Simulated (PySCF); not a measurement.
PySCF input:

```python
from pyscf import gto, scf, dft

mol = gto.M(
    atom='''
    Sb   -0.00000000   -0.00000000   -1.29667752
    Sb    0.00000000    0.00000000    1.29667752
    ''',
    basis='def2-tzvpd',
    ecp='def2-tzvp',
    charge=1,
    spin=1,
    symmetry='D2h',
    verbose=4,
)

mf = dft.UKS(mol, xc='pw6b95').density_fit(auxbasis='def2-universal-jkfit')
mf.grids.level = 3
mf.conv_tol = 1e-9
mf.max_cycle = 100
mf.max_memory = 1500
mf.kernel()
if not mf.converged:
    mf = mf.newton()
    mf.kernel(mf.make_rdm1())
mf.analyze()
```

Problem. Predict the final energy.

Solution. -480.51691 Eh (PW6B95/def2-TZVPD).
